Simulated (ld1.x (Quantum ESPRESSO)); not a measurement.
Pseudopotential generation for molybdenum (Mo): ultrasoft, PBEsol, fully relativistic.

```json
{
 "Element": "Mo (Z = 42)",
 "Generator": "ld1.x (Quantum ESPRESSO) 7.5",
 "Type": "ultrasoft",
 "Functional": "PBEsol",
 "Relativity": "fully relativistic",
 "Frozen core": "[Kr]",
 "Valence charge": "6",
 "Reference configuration": "4d5 5s1 5p0",
 "Partial waves": "5s (bound): rcut 1.95, rcutus 2.75 bohr; 5s channel at 1.45 Ry: rcut 1.95, rcutus 2.75 bohr; 5p (bound, empty): rcut 2.60, rcutus 2.90 bohr; 5p channel at 1.5 Ry: rcut 2.60, rcutus 2.90 bohr; 4d (bound): rcut 2.00, rcutus 2.35 bohr; 4d channel at 0.55 Ry: rcut 2.00, rcutus 2.35 bohr",
 "Local potential": "all-electron potential smoothed inside 2.70 bohr (lloc = -1)",
 "Core correction": "Bessel-smoothed model core inside 1.95 bohr",
 "Augmentation charge": "PSQ, radius 2.10 bohr"
}
```

Open shells are filled in proportion to 2j + 1 (rel_dist='average').

All-electron outer shells of the reference configuration (PBEsol, scalar-relativistic, ld1.x):

```tsv
shell	level (eV)	outermost node (bohr)	outermost maximum (bohr)
4s	-64.30	0.51	0.99
4p	-38.46	0.52	1.06
5s	-4.12	1.34	2.93
4d	-3.77	0.53	1.38
5p	-1.01	1.54	4.05
```

Does the generator finish with these settings?

Yes, a potential is produced and its reference levels are reproduced.

Estimate the cutoffs (Ry, on a coarse ladder) from which the occupation-weighted sum of valence levels, in a spherical-Bessel basis at the reference potential, stays within 10 and 1 mRy of its value at 400 Ry.

18 Ry and 30 Ry.

What does a ghost test show?

No extra level below or beside the all-electron valence levels (s, p1/2, p3/2, d3/2, d5/2, f tested).

Is the overlap operator S = 1 + Σ q|β⟩⟨β| positive definite (Bessel basis up to 400 Ry)?

Yes: its lowest eigenvalue is 0.51 (s channel).

Which valence shell sets the plane-wave cutoff?

4d: its level needs 18 Ry to come within 1 mRy, against 6 Ry for 5s.

Tests: 4d5 5s0 5p0; 4d4 5s0 5p0; 4d3 5s0 5p0; 4d4 5s1 5p1; 4d4 5s1 5p0; 4d2 5s0 5p0; 4d5 5s0.5 5p0. Which has the largest error in its energy relative to the reference configuration, and how large is it?

4d2 5s0 5p0, with -3642 meV (all-electron minus pseudo) on +88.55 eV.

Timing: the calculation behind this needed 1.8 s of wall time on one thread (processor not recorded).
